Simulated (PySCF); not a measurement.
# Property card for Co(SiH3)(CO)4, `[O+]#[C-]->[Co]([SiH3])(<-[C-]#[O+])(<-[C-]#[O+])<-[C-]#[O+]`

Species: Co(SiH3)(CO)4, C4H3CoO4Si (singlet state).
Cartesian coordinates in Å at the PBE0-D3(BJ)/def2-SVP level; atoms count from 1:
```xyz
13
C4H3CoO4Si angstrom
Co     0.001   -0.001   -0.618
Si     0.021   -0.011    1.710
H      0.762    1.171    2.248
H      0.682   -1.244    2.239
H     -1.370    0.034    2.258
C     -0.010    0.008   -2.395
O     -0.017    0.010   -3.533
C      1.762   -0.007   -0.403
O      2.897   -0.011   -0.281
C     -0.883    1.515   -0.370
O     -1.459    2.488   -0.216
C     -0.889   -1.514   -0.382
O     -1.465   -2.490   -0.236
```

From PBE0-D3(BJ)/def2-SVP geometry optimisation, gas phase (PySCF):

| Quantity | Value |
| --- | --- |
| Rotational constants A, B, C | 0.976, 0.828, 0.821 GHz |

From B3LYP/def2-SVPD ground state, ΔSCF and vertical TDDFT (core frozen in the response) (PySCF):

| Property | Result |
| --- | --- |
| Dipole moment | 0.25 D |
| HOMO energy | -7.57 eV |
| LUMO energy | -1.68 eV |
| HOMO–LUMO gap | 5.89 eV |
| Lowest singlet excitation | 4.12 eV (301 nm, f = 0.000) |
| Strongest line among the 15 lowest singlet transitions | S6 at 4.55 eV (273 nm, f = 0.031) |
| Lowest triplet excitation (Tamm–Dancoff) | 3.57 eV |
| Static isotropic polarisability | 116.1 au |
| Vertical ionisation energy | 9.04 eV |
| Electronic spatial extent ⟨r²⟩ about the centre of nuclear charge | 1775 bohr² |

B3LYP/pcSseg-1 (pcSseg-2 on Co) ground state and GIAO shieldings, non-relativistic (PySCF):

| Item | Value |
| --- | --- |
| 13C chemical shifts (computed TMS as zero) by class | 218.3 (C6/C8/C10/C12) ppm |
| 1H chemical shifts (computed TMS as zero) by class | 4.26 (H3/H4/H5) ppm |

Monoisotopic mass from the formula: 201.9133 u.

The principal polarisabilities are 109.3, 110.1 and 128.9 au; their mean is the isotropic value. The rotational constants are those of a nearly prolate symmetric top. In wavenumbers S1 is 33200 cm⁻¹ (1 eV = 8065.54 cm⁻¹). The vertical singlet–triplet gap S1 − T1 is 0.55 eV (TDDFT singlet less Tamm–Dancoff triplet). The polarisability is 17.20 Å³ as a volume (1 au = 0.148185 Å³), or 1.16 au for each of the 100 electrons.

 NMR classes are plain means over equivalent atoms (diastereotopic ones count apart unless rotation or inversion swaps them), as if these changed places fast; in this geometry the members of some classes differ.

For the geometry optimisation (PBE0-D3(BJ)/def2-SVP), the run took 3.1 min wall on one thread of an Arm Neoverse V1 (shared host), and the process peaked at 0.76 GiB of memory.
